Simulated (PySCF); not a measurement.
**Basis-set dependence of population analyses: `CCB(Cl)Br`**

Compound: C2H5BBrCl.
Numbering: `[CH3:1][CH2:2][B:3]([Cl:4])[Br:5]` (hydrogens: H6, H7, H8 on C1; H9, H10 on C2)

PBE0 throughout (PySCF), one geometry, spherical d and f functions. Isolated species at its PBE0-D3(BJ)/def2-SVP geometry (one conformer only). The calculation is non-relativistic, for bromine too. Atoms taken as equivalent share a column and are averaged.

Mulliken charges (e):

```csv
basis,functions,C1,C2,B3,Cl4,Br5,H6/H7/H8,H9/H10
STO-3G,47,-0.231,-0.237,+0.228,-0.175,-0.018,+0.082,+0.093
pcSseg-0,75,-0.635,-0.841,+0.441,-0.166,-0.072,+0.239,+0.279
6-31G,77,-0.498,-0.464,-0.049,-0.021,+0.088,+0.177,+0.206
6-31G*,102,-0.532,-0.467,+0.210,-0.082,-0.098,+0.185,+0.207
cc-pVDZ,112,-0.089,-0.129,+0.102,-0.073,-0.102,+0.049,+0.072
def2-SVP,117,-0.074,-0.155,+0.092,-0.060,-0.107,+0.047,+0.082
aug-cc-pVDZ,177,+0.386,+0.628,+0.238,-0.200,-0.231,-0.148,-0.188
def2-TZVP,208,-0.348,-0.272,+0.124,-0.098,-0.077,+0.129,+0.142
cc-pVTZ,237,-0.300,-0.204,+0.113,-0.070,-0.097,+0.107,+0.119
```

IAO charges (e):

```csv
basis,functions,C1,C2,B3,Cl4,Br5,H6/H7/H8,H9/H10
STO-3G,47,-0.387,-0.391,-0.014,-0.029,+0.103,+0.136,+0.155
pcSseg-0,75,-0.415,-0.422,+0.085,-0.035,-0.005,+0.147,+0.176
6-31G,77,-0.425,-0.416,+0.081,-0.036,-0.004,+0.149,+0.176
6-31G*,102,-0.405,-0.409,+0.128,-0.046,-0.030,+0.142,+0.168
cc-pVDZ,112,-0.403,-0.409,+0.129,-0.046,-0.028,+0.141,+0.167
def2-SVP,117,-0.393,-0.405,+0.124,-0.039,-0.027,+0.137,+0.165
aug-cc-pVDZ,177,-0.415,-0.416,+0.133,-0.049,-0.030,+0.145,+0.172
def2-TZVP,208,-0.417,-0.419,+0.132,-0.046,-0.028,+0.145,+0.172
cc-pVTZ,237,-0.418,-0.419,+0.133,-0.048,-0.029,+0.146,+0.172
```

Hirshfeld charges (e):

```csv
basis,functions,C1,C2,B3,Cl4,Br5,H6/H7/H8,H9/H10
STO-3G,47,-0.038,-0.074,+0.245,-0.163,-0.070,+0.016,+0.026
pcSseg-0,75,-0.104,-0.136,+0.144,-0.047,-0.049,+0.034,+0.045
6-31G,77,-0.100,-0.123,+0.157,-0.063,-0.074,+0.035,+0.049
6-31G*,102,-0.100,-0.122,+0.174,-0.068,-0.089,+0.035,+0.050
cc-pVDZ,112,-0.111,-0.139,+0.156,-0.050,-0.065,+0.037,+0.049
def2-SVP,117,-0.115,-0.146,+0.153,-0.035,-0.066,+0.037,+0.049
aug-cc-pVDZ,177,-0.128,-0.158,+0.159,-0.043,-0.057,+0.041,+0.052
def2-TZVP,208,-0.122,-0.151,+0.158,-0.045,-0.061,+0.040,+0.051
cc-pVTZ,237,-0.122,-0.149,+0.159,-0.047,-0.063,+0.040,+0.052
```

ESP-fitted charges (e):

```csv
basis,functions,C1,C2,B3,Cl4,Br5,H6/H7/H8,H9/H10
STO-3G,47,-0.283,-0.013,+0.420,-0.237,-0.146,+0.075,+0.017
pcSseg-0,75,-0.345,+0.104,+0.326,-0.187,-0.176,+0.089,+0.006
6-31G,77,-0.228,+0.142,+0.225,-0.161,-0.146,+0.059,-0.004
6-31G*,102,-0.258,+0.279,+0.083,-0.103,-0.113,+0.059,-0.032
cc-pVDZ,112,-0.236,+0.293,+0.035,-0.080,-0.097,+0.051,-0.034
def2-SVP,117,-0.230,+0.295,+0.033,-0.071,-0.098,+0.048,-0.037
aug-cc-pVDZ,177,-0.228,+0.295,+0.064,-0.091,-0.109,+0.049,-0.039
def2-TZVP,208,-0.258,+0.325,+0.034,-0.078,-0.102,+0.055,-0.043
cc-pVTZ,237,-0.253,+0.300,+0.048,-0.082,-0.104,+0.055,-0.037
```

**Question.** Which scheme is steadiest as the basis changes?

**Answer.** Largest range over the bases for any column: Hirshfeld 0.13 e, IAO 0.15 e, ESP-fitted 0.39 e, Mulliken 1.47 e. Hirshfeld charges move least and Mulliken charges most, counted in e. Without the minimal STO-3G basis the ranges are Hirshfeld 0.04, IAO 0.05, ESP-fitted 0.29, Mulliken 1.47 e.

**Question.** How much do the charges still move between the two largest bases, def2-TZVP and cc-pVTZ?

**Answer.** At most, over all atoms: Mulliken 0.068 e, IAO 0.002 e, Hirshfeld 0.002 e, ESP-fitted 0.024 e.

**Question.** What do the same runs give for the total energy, the frontier levels and the dipole moment?

**Answer.** 
```
      basis  energy (Eh)  HOMO (eV)  LUMO (eV)  μ (D)
     STO-3G   -3103.6483      -5.91       1.20   1.66
   pcSseg-0   -3134.3023      -8.53      -1.48   1.87
      6-31G   -3137.4953      -8.39      -1.35   1.93
     6-31G*   -3137.6048      -8.30      -1.26   1.68
    cc-pVDZ   -3137.9181      -8.25      -1.21   1.53
   def2-SVP   -3137.4073      -8.23      -1.17   1.43
aug-cc-pVDZ   -3137.9270      -8.37      -1.40   1.58
  def2-TZVP   -3137.9832      -8.35      -1.35   1.52
    cc-pVTZ   -3138.0350      -8.35      -1.34   1.54
```

The dipole is fixed by the density alone, so its range of 0.50 D shows that the density itself changes with the basis, not only its division among atoms.

Cost: 9 timed runs behind this (inputs of 10 atoms) took 3 to 25 s of wall time each (median 7.9 s), on one thread of Arm Neoverse V2. Of these: PBE0/STO-3G NMR shielding, 3 s; PBE0/6-31G NMR shielding, 6 s; PBE0/6-31G* NMR shielding, 7.7 s; PBE0/cc-pVDZ NMR shielding, 8.8 s; PBE0/aug-cc-pVDZ NMR shielding, 16 s; PBE0/cc-pVTZ NMR shielding, 25 s. This isn't a like-for-like benchmark. The hosts were shared with other jobs.
